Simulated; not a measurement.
Cf3+, 95 electrons, occupied as [Hg] 5f9 6p4 7p2 (not the ground configuration). All-electron calculation, non-relativistic Kohn-Sham, r2SCAN, spin-polarised, spherical densities, point nucleus; open shells are filled with parallel spins first (spin-orbit coupling, left out, can overturn this in heavy ions); meta-GGA in the generalised Kohn-Sham scheme; relativity is left out, which matters for an element this heavy. Program: a radial shooting solver on a logarithmic mesh with Libxc functionals.

Radial electron density D(r) = 4 pi r^2 rho(r):

```
   r/bohr * D(r) (the largest magnitude, 184, reaches the edge; | marks zero)
 0.000511 |*
0.0005996 |*
0.0007037 |*
0.0008192 |*
0.0009613 | *
 0.001128 |  *
 0.001324 |  *
 0.001554 |    *
 0.001809 |     *
 0.002122 |       *
 0.002491 |         *
 0.002923 |           *
  0.00343 |              *
 0.003993 |                  *
 0.004686 |                      *
 0.005499 |                         *
 0.006453 |                             *
 0.007512 |                                 *
 0.008816 |                                   *
  0.01035 |                                     *
  0.01214 |                                     *
  0.01425 |                                    *
  0.01659 |                                   *
  0.01946 |                                   *
  0.02284 |                                   *
   0.0268 |                                       *
  0.03145 |                                            *
  0.03662 |                                                 *
  0.04297 |                                                     *
  0.05043 |                                                      *
  0.05918 |                                                   *
  0.06945 |                                                *
  0.08085 |                                               *
  0.09487 |                                                  *
   0.1113 |                                                     *
   0.1307 |                                                    *
   0.1533 |                                              *
   0.1785 |                                      *
   0.2095 |                                    *
   0.2458 |                                       *
   0.2885 |                                        *
   0.3385 |                                  *
   0.3941 |                       *
   0.4625 |               *
   0.5427 |             *
   0.6369 |              *
   0.7474 |            *
   0.8701 |         *
    1.021 |      *
    1.198 |    *
    1.406 |  *
    1.637 | *
    1.921 |*
    2.254 |*
    2.645 *
    3.104 *
    3.614 *
    4.241 *
    4.977 *
     5.84 *
    6.854 *
    7.979 *
    9.363 *
```

D(r) has 5 maxima, at r = 0.0116, 0.0477, 0.119, 0.275, 0.647 bohr, and minima at 0.0195, 0.0777, 0.204, 0.534 bohr, inside which lie 1.89, 11.39, 31.25, 62.12 electrons.

Timing: the run behind this took 0.26 s (wall time) on one thread (processor not recorded).
